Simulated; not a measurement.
Consider the redistribution: `C[Si]([SiH3])(Cl)Cl` + `O[Si](Cl)(Cl)Cl` → `C[Si](O)([SiH3])Cl` + silicon tetrachloride.

Gas-phase electronic energies from the program, PBE0-D4/def2-TZVP geometries. CBS: MP2 limit from def2 TZ/QZ plus the TZ coupled-cluster correction, frozen cores. Each species was taken in one conformer, which may not be the lowest.

```tsv
species	MP2/def2-TZVPP energy (Eh)
`C[Si]([SiH3])(Cl)Cl`	-1539.21145
`O[Si](Cl)(Cl)Cl`	-1744.10129
`C[Si](O)([SiH3])Cl`	-1155.23049
`Cl[Si](Cl)(Cl)Cl`	-2128.07471
```

Q: Work out ΔE.

A: ΔE = (-1155.23049) + (-2128.07471) − (-1539.21145) − (-1744.10129) = 0.00754 Eh = +4.7 kcal/mol. CCSD(T)/CBS gives +4.7 kcal/mol.

Largest T1 diagnostic among the species: 0.011.

In def2-TZVPP, CCSD(T) changes the Hartree–Fock value by −0.8 kcal/mol (the triples alone add −0.1 kcal/mol) and MP2 changes it by −0.9 kcal/mol. Leaving LDA and LC-ωPBE aside and taking each functional with its dispersion term where it has one, the values, not all of them listed here, spread over 0.9 kcal/mol, from BLYP-D4 to r2SCAN0-D4.

Wall times of runs on species here (5 to 12 atoms): BLYP-D4/def2-TZVPP single point (4 runs), 2.1 to 3.2 s each; PBE0-D4/def2-TZVP vibrational analysis (4 runs), 97 s to 3.6 min each. They ran on 2 to 4 threads of Arm Neoverse V1 (where recorded). Some hosts were shared, and the program was a development build.
